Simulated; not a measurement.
All-electron atom: Ds in [Rn] 5f14 6d9 7s1 (a chosen configuration; the ground configuration is not known).

Calculated with a radial shooting solver on a logarithmic mesh with Libxc functionals: scalar-relativistic Kohn-Sham, PBE, spin-polarised, spherical densities, finite nucleus; open shells are filled with parallel spins first (spin-orbit coupling, left out, can overturn this in heavy ions); Fermi nuclear charge, rms radius 6.05 fm (estimated from 0.836 A^(1/3) + 0.57 fm).

Energy parts (eV):
total: -1215650.01
kinetic: 1583843.18
electron-nucleus: -3217592.71
Hartree: 436039.03
exchange-correlation: -17939.51

Orbitals (lengths in bohr, moments of r in powers of bohr):
| orbital | occ. | eigenvalue (eV) | <r^2> |
|---|---|---|---|
| 1s up | 1 | -182918.3 | 0.0001500 |
| 1s down | 1 | -182918.3 | 0.0001500 |
| 2s up | 1 | -36898.03 | 0.002185 |
| 2s down | 1 | -36897.99 | 0.002185 |
| 2p up | 3 | -28088.05 | 0.002232 |
| 2p down | 3 | -28088.02 | 0.002232 |
| 3s up | 1 | -9832.149 | 0.01419 |
| 3s down | 1 | -9832.131 | 0.01419 |
| 3p up | 3 | -7474.987 | 0.01680 |
| 3p down | 3 | -7474.970 | 0.01680 |
| 3d up | 5 | -5985.794 | 0.01431 |
| 3d down | 5 | -5985.767 | 0.01431 |
| 4s up | 1 | -2772.247 | 0.06346 |
| 4s down | 1 | -2772.214 | 0.06346 |
| 4p up | 3 | -2008.889 | 0.07953 |
| 4p down | 3 | -2008.857 | 0.07953 |
| 4d up | 5 | -1441.914 | 0.08579 |
| 4d down | 5 | -1441.877 | 0.08579 |
| 4f up | 7 | -907.4061 | 0.07802 |
| 4f down | 7 | -907.3706 | 0.07802 |
| 5s up | 1 | -699.5643 | 0.2469 |
| 5s down | 1 | -699.4930 | 0.2469 |
| 5p up | 3 | -447.2075 | 0.3294 |
| 5p down | 3 | -447.1416 | 0.3294 |
| 5d up | 5 | -242.9108 | 0.4265 |
| 5d down | 5 | -242.8393 | 0.4264 |
| 6s up | 1 | -118.1140 | 1.060 |
| 6s down | 1 | -117.8676 | 1.058 |
| 5f up | 7 | -55.7218 | 0.6617 |
| 5f down | 7 | -55.5927 | 0.6597 |
| 6p up | 3 | -52.8829 | 1.702 |
| 6p down | 3 | -52.3854 | 1.691 |
| 7s up | 1 | -8.4154 | 7.898 |
| 7s down | 0 | -7.3895 | 8.195 |
| 6d up | 5 | -6.1068 | 4.483 |
| 6d down | 4 | -5.1892 | 4.516 |

The highest occupied level is 6d down at -5.189 eV. The configuration is held as typed, so some empty levels lie below it. The density falls to 0.001 e/bohr^3 at r = 4.43 bohr.

Timing: the calculation behind this took 0.38 s of wall time on one thread (processor not recorded).
